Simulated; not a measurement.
Cf III, configuration [Hg] 5f10 6p(up 3, down 2) 7s1 (not the ground configuration). Method: scalar-relativistic Kohn-Sham, PBEsol, spin-polarised, spherical densities, point nucleus; open shells are filled with parallel spins first (spin-orbit coupling, left out, can overturn this in heavy ions); computed with a radial shooting solver on a logarithmic mesh with Libxc functionals.

Normalised radial functions P(r) = r R(r), r in bohr:

r,6s up,7s up,7s down
0.001125,0.0904,0.0346,0.0339
0.00132,0.0985,0.0376,0.0369
0.001537,0.1063,0.0407,0.0398
0.001804,0.1147,0.0438,0.0430
0.0021,0.1224,0.0468,0.0458
0.002464,0.1300,0.0497,0.0487
0.002892,0.1367,0.0523,0.0512
0.003367,0.1417,0.0542,0.0531
0.003951,0.1448,0.0554,0.0542
0.0046,0.1451,0.0555,0.0543
0.005398,0.1417,0.0542,0.0531
0.006334,0.1335,0.0510,0.0500
0.007374,0.1203,0.0460,0.0450
0.008654,0.0997,0.0381,0.0373
0.01007,0.0732,0.0280,0.0274
0.01182,0.0376,0.0144,0.0141
0.01387,-0.0053,-0.0020,-0.0020
0.01615,-0.0514,-0.0197,-0.0193
0.01895,-0.1025,-0.0392,-0.0384
0.02206,-0.1491,-0.0570,-0.0558
0.02589,-0.1893,-0.0724,-0.0709
0.03039,-0.2121,-0.0811,-0.0794
0.03537,-0.2096,-0.0801,-0.0785
0.04151,-0.1741,-0.0665,-0.0651
0.04833,-0.1063,-0.0405,-0.0397
0.05671,-0.0034,-0.0011,-0.0011
0.06655,0.1168,0.0448,0.0439
0.07748,0.2228,0.0853,0.0836
0.09092,0.2923,0.1117,0.1095
0.1067,0.2854,0.1088,0.1066
0.1242,0.1909,0.0723,0.0708
0.1458,0.0102,0.0029,0.0028
0.1697,-0.1940,-0.0752,-0.0737
0.1991,-0.3659,-0.1402,-0.1374
0.2337,-0.4103,-0.1557,-0.1525
0.272,-0.2899,-0.1075,-0.1053
0.3192,-0.0139,-0.0001,0.0000
0.3717,0.3005,0.1199,0.1175
0.4361,0.5463,0.2094,0.2052
0.5118,0.5787,0.2118,0.2073
0.5958,0.3681,0.1185,0.1157
0.6992,-0.0475,-0.0509,-0.0503
0.814,-0.4968,-0.2191,-0.2151
0.9553,-0.8758,-0.3325,-0.3263
1.121,-1.0583,-0.3307,-0.3256
1.305,-1.0346,-0.2132,-0.2126
1.531,-0.8562,0.0029,-0.0035
1.783,-0.6211,0.2442,0.2318
2.092,-0.3831,0.4741,0.4585
2.455,-0.2023,0.6269,0.6126
2.858,-0.0945,0.6747,0.6668
3.354,-0.0353,0.6230,0.6255
3.905,-0.0114,0.5020,0.5122
4.582,-0.0027,0.3451,0.3575
5.377,-0.0005,0.2030,0.2132
6.26,-0.0001,0.1042,0.1117
7.346,0.0000,0.0422,0.0472
8.552,0.0000,0.0144,0.0171
10.04,0.0000,0.0036,0.0046

6s up: eigenvalue -76.209 eV, 5 radial nodes at r = 0.0136, 0.0570, 0.147, 0.321, 0.688 bohr, <r> = 1.29 bohr, 90 % of the charge inside 1.83 bohr. 7s up: eigenvalue -17.677 eV, 6 radial nodes at r = 0.0136, 0.0569, 0.147, 0.319, 0.669, 1.53 bohr, <r> = 3.15 bohr, 90 % of the charge inside 4.47 bohr. 7s down (empty): eigenvalue -16.090 eV, 6 radial nodes at r = 0.0136, 0.0569, 0.147, 0.319, 0.669, 1.54 bohr, <r> = 3.19 bohr, 90 % of the charge inside 4.54 bohr.

Time and hardware: the run behind this took 0.53 s on one thread (processor not recorded).
